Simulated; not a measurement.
`O[SiH2]C(F)Br` + `CO[SiH](N)[SiH3]` → `FC([SiH3])Br` + `CO[Si](N)(O)[SiH3]`  (redistribution)

Program: an electronic-structure code. Geometries: PBE0-D4/def2-TZVP. ΔE: electronic, gas phase. CCSD(T)/CBS adds triple-zeta CCSD(T) − MP2 to the extrapolated MP2 energy (def2 sets, frozen cores). DFT in def2-TZVPP. B3LYP here is the variant with VWN-RPA as its local correlation; programs differ in this. For Br outer-core shells are correlated without core-valence functions, which leaves a few kJ/mol of doubt a bond. Scalar relativity is left out up to krypton. Each species was taken in one conformer, which may not be the lowest.

```
             level  ΔE (kJ/mol)
          B3LYP-D4        -25.0
           ωB97X-V        -24.8
           ωB97M-V        -25.2
               PBE        -25.0
            r2SCAN        -26.8
              PBE0        -25.4
   CCSD/def2-TZVPP        -25.9
CCSD(T)/def2-TZVPP        -26.3
```

**Question.** What does CCSD(T)/CBS give? (Best estimate.)

**Answer.** The program gave: -25.7 kJ/mol. The listed levels differ from it by 0.7, 0.9, 0.5, 0.7, -1.1, 0.3, -0.2, -0.6 kJ/mol.

Largest T1 diagnostic among the species: 0.012.

CCSD(T)/CBS has its own doubt, a few kJ/mol and more with outer-core shells, so smaller differences from it don't rank the levels.

Wall times of runs on species here: CCSD(T)/def2-TZVPP single point (4 runs), 3.6 s to 4.1 min each. They ran on 2 to 4 threads of AMD EPYC 7R13 or Arm Neoverse V1, plus one NVIDIA H100 GPU for 2 of the runs. Shared hosts and GPUs; development build.
